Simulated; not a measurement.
The structure below was handed to an optimiser as a first guess. C4H3N, drawn as NC1=C2C=C12.

```xyz
8

N     -1.7224    -0.0285    -0.1845
C     -0.3656    -0.0017    -0.0062
C      1.9971     0.0472     0.1987
C      0.6730     0.0033     0.8186
C      0.9673     0.0423    -0.6232
H     -2.3928     0.7493     0.0898
H     -2.1801    -0.8793    -0.6305
H      3.0234     0.0674     0.3373
```
Charge 0, spin multiplicity 1.

Problem. Describe the outcome of relaxing it with PBE0-D3(BJ)/def2-TZVP, restricted as run.

Solution. After 47 energy evaluations the energy has fallen by 129.2 kJ/mol and it rearranges. Against the intended bonding: No longer counted as bonds: C2–C5 (1.47 → 2.71 Å). The end point (C1): minimum.

Final geometry:
```xyz
8

N     -1.7853    -0.1581     0.0299
C     -0.5567    -0.4741    -0.2270
C      1.9537     0.1497     0.1907
C      0.6436     0.0054    -0.2519
C      1.7957     0.5733    -1.0628
H     -2.0648     0.7648     0.3392
H     -2.5274    -0.8285    -0.0937
H      2.5413    -0.0324     1.0755
```

Another start of this set ends 308.5 kJ/mol lower at this level (CC#CC#N; C3v). Bonds are judged by distance (1.2 times the sum of covalent radii, 1.32 for bridging hydrogen, 1.5 where pieces are held stiffly; atoms across a flat four-ring of two O, N, S or halogen bridges, and doubly bridged s-block atoms, are not joined).
